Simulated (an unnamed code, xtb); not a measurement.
Two isomers of C2H7GeIn

Structure a: `[CH3][GeH2][CH2][In]`, a singlet. Structure b: `[CH3][GeH]([CH3])[In]`, a singlet. Both are isolated molecules in the gas phase, relaxed with PBE-D3(BJ)/def2-SVP, each in the lowest conformer that the search found.

a (Å):

```xyz
11

C    -2.8506   -0.3664   -0.2988
C    -0.3396   -1.7275   -1.9578
Ge   -0.9222   -0.7998   -0.3346
In    1.8931   -2.2365   -1.9991
H    -3.1082    0.2868   -1.1557
H    -3.1195    0.1559    0.6406
H    -3.4493   -1.2955   -0.3735
H    -0.1147    0.5290   -0.1729
H    -0.5904   -1.6762    0.9167
H    -0.5780   -1.0907   -2.8400
H    -0.9231   -2.6707   -2.0607
```

b (Å):

```xyz
11

C    -1.5870   -0.0704   -1.1299
C    -0.8804   -2.8780    0.1810
Ge   -0.0758   -1.3471   -0.8263
In    1.3909   -2.0531   -3.1291
H    -2.0894    0.1580   -0.1679
H    -1.2261    0.8802   -1.5700
H    -2.3358   -0.5107   -1.8184
H     0.8418   -0.6210    0.2341
H    -1.6018   -3.4270   -0.4568
H    -1.4197   -2.5025    1.0742
H    -0.1009   -3.5901    0.5172
```

**Question.** Estimate E(b) − E(a) at the level CCSD(T)/def2-SVP + ΔMP2/def2-TZVPP.

**Answer.** Calculated at CCSD(T)/def2-SVP + ΔMP2/def2-TZVPP: E(b) − E(a) = −7.9 kcal/mol, so structure b lies lower.

The same difference at several levels:

```csv
level,geometry,E(b) − E(a) (kcal/mol),departure from the last row (kcal/mol),"job, with rough time for the two"
PBE-D3(BJ)/def2-SVP,PBE-D3(BJ)/def2-SVP,−11.5,−3.6,"optimisation, 98 s"
HF/def2-SVP,PBE-D3(BJ)/def2-SVP,−9.8,−1.9,part of the CCSD(T) run
MP2/def2-SVP,PBE-D3(BJ)/def2-SVP,−7.6,+0.3,part of the CCSD(T) run
CCSD(T)/def2-SVP,PBE-D3(BJ)/def2-SVP,−8.9,−1.1,single point
CCSD(T)/def2-SVP + ΔMP2/def2-TZVPP,PBE-D3(BJ)/def2-SVP,−7.9,,"single point, 2.5 min"
```

As drawn, b has 1 Ge–In, 1 C–H in place of 1 C–In, 1 Ge–H.

The levels shown agree on the order. The largest departure from CCSD(T)/def2-SVP + ΔMP2/def2-TZVPP is that of PBE-D3(BJ)/def2-SVP, 3.6 kcal/mol. Levels run at GFN2-xTB geometries aren't shown. The last row adds to CCSD(T) the change of the MP2 difference between the two basis sets, here +1.1 kcal/mol.

With harmonic frequencies from PBE-D3(BJ)/def2-SVP (ideal gas, rigid rotor, one conformer each, 400 K, 1 atm): on the last row, ΔE + ΔZPE = −5.8 kcal/mol. A mode under 50 cm⁻¹ makes harmonic enthalpies and free energies unreliable, so none is given.

The correlated steps freeze 15 core orbitals; the filled d shell of Ge and In is correlated, in a basis made for valence electrons. Atoms past krypton carry core potentials in the def2 sets and no spin–orbit term is included. Programs: unnamed code; the last row on 2 threads of Intel(R) Xeon(R) Processor @ 2.50GHz (Skylake/Cascade Lake) on a shared host.

Time and hardware: 14 timed runs behind this (inputs of 11 atoms), on 2 threads of Intel Xeon at 2.5 GHz (Skylake/Cascade Lake). The machines were shared, and the unnamed code was a development build.
